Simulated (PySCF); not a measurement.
Al(CO)F3, CAlF3O.
SMILES: `[O+]#[C-]->[Al]([F])([F])[F]`

The calculation used PySCF 2.14.0, density-fitted response routines, TDDFT B3LYP/def2-SVPD, vertical, gas phase, core orbitals frozen in the response. Isolated species at its PBE0-D3(BJ)/def2-SVP geometry, gas phase.

**Question.** Predict the UV-vis stick spectrum at this level.

**Answer.** 

```json
{"state": "S1", "E (eV)": "6.64", "λ (nm)": "186.6", "f": "0.0021", "main configurations (H = HOMO, L = LUMO)": "H→L (99%)"}
{"state": "S2", "E (eV)": "6.66", "λ (nm)": "186.2", "f": "0.0020", "main configurations (H = HOMO, L = LUMO)": "H→L+1 (99%)"}
{"state": "S3", "E (eV)": "7.07", "λ (nm)": "175.4", "f": "0.0008", "main configurations (H = HOMO, L = LUMO)": "H-1→L (41%), H-3/H-2→L (≥40%)"}
{"state": "S4", "E (eV)": "7.07", "λ (nm)": "175.3", "f": "0.0007", "main configurations (H = HOMO, L = LUMO)": "H-3/H-2→L (≥36%), H-1→L (32%), H-3/H-2→L+1 (≥18%)"}
{"state": "S5", "E (eV)": "7.10", "λ (nm)": "174.5", "f": "0.0014", "main configurations (H = HOMO, L = LUMO)": "H-3/H-2→L+1 (≥51%), H-1→L+1 (33%)"}
{"state": "S6", "E (eV)": "7.14", "λ (nm)": "173.7", "f": "0.014", "main configurations (H = HOMO, L = LUMO)": "H-3/H-2→L (≥41%), H-1→L+1 (24%), H-3/H-2→L+1 (≥23%)"}
{"state": "S7", "E (eV)": "7.14", "λ (nm)": "173.7", "f": "0.014", "main configurations (H = HOMO, L = LUMO)": "H-3/H-2→L (≥26%), H-1→L+1 (22%), H-3/H-2→L+1 (≥19%)"}
{"state": "S8", "E (eV)": "7.27", "λ (nm)": "170.5", "f": "0.0004", "main configurations (H = HOMO, L = LUMO)": "H-4→L (54%), H-5→L+1 (44%)"}
{"state": "S9", "E (eV)": "7.27", "λ (nm)": "170.5", "f": "0.055", "main configurations (H = HOMO, L = LUMO)": "H-3/H-2→L+1 (≥28%), H-5→L (25%), H-3/H-2→L (≥16%)"}
{"state": "S10", "E (eV)": "7.30", "λ (nm)": "169.8", "f": "0.021", "main configurations (H = HOMO, L = LUMO)": "H-5→L (43%), H-4→L+1 (26%), H-3/H-2→L+1 (≥15%)"}
{"state": "S11", "E (eV)": "7.34", "λ (nm)": "168.8", "f": "0.0079", "main configurations (H = HOMO, L = LUMO)": "H-4→L+1 (48%), H-5→L (18%), H-5→L+1 (16%)"}
{"state": "S12", "E (eV)": "7.35", "λ (nm)": "168.7", "f": "0.0086", "main configurations (H = HOMO, L = LUMO)": "H-5→L+1 (36%), H-4→L (30%), H-4→L+1 (18%)"}
{"state": "S13", "E (eV)": "8.20", "λ (nm)": "151.2", "f": "0.0026", "main configurations (H = HOMO, L = LUMO)": "H-7→L (97%)"}
{"state": "S14", "E (eV)": "8.21", "λ (nm)": "151.1", "f": "0.0029", "main configurations (H = HOMO, L = LUMO)": "H-6→L (57%), H-7→L+1 (43%)"}
```

Triplets, Tamm–Dancoff:

| state | E (eV) | λ (nm) | main configurations (H = HOMO, L = LUMO) |
| --- | --- | --- | --- |
| T1 | 6.36 | 195.1 | H-1→L (45%), H-3/H-2→L (≥34%), H-9→L (9%) |
| T2 | 6.37 | 194.7 | H-1→L+1 (50%), H-3/H-2→L+1 (≥30%), H-9→L+1 (9%) |
| T3 | 6.59 | 188.2 | H→L (100%) |
| T4 | 6.61 | 187.7 | H→L+1 (99%) |

The lowest singlet lies at 6.64 eV (187 nm, vacuum ultraviolet) and is very weak; its leading configuration is HOMO→LUMO (99%). The most intense listed level is S9 at 7.27 eV (171 nm, f = 0.055), 0.63 eV above S1. S3/S4, S6/S7, S8/S9, S11/S12 and S13/S14 lie within about 0.01 eV of each other in each set. Löwdin shares by element: HOMO fluorine 100%; LUMO (one of a set within 0.03 eV) carbon 56%, oxygen 35%, aluminium 4%. Weighted by f, the mean energy of these states is 7.27 eV. Orbital energies (eV): HOMO-3 -11.41, HOMO-2 -11.41, HOMO-1 -11.39, HOMO -10.94, LUMO -3.34, LUMO+1 -3.33, LUMO+2 -0.56. The oscillator strengths of these states sum to 0.133; summed over the whole spectrum of an exact calculation they would give the number of electrons, 54 (Thomas–Reiche–Kuhn). Orbitals of the list HOMO-3 to LUMO+2 that lie within 0.01 eV of each other are written together with a slash and their weights summed (≥ marks a lower bound); for degenerate orbitals outside that list single weights are arbitrary. The window holds the lowest 15 singlets. The highest level found (8.22 eV, f 0.0012 so far) is left out, since the window may have cut off a degenerate partner.

Run time: the TDDFT B3LYP/def2-SVPD run behind this (6 atoms in its input) needed 14 s on one thread (processor not recorded).
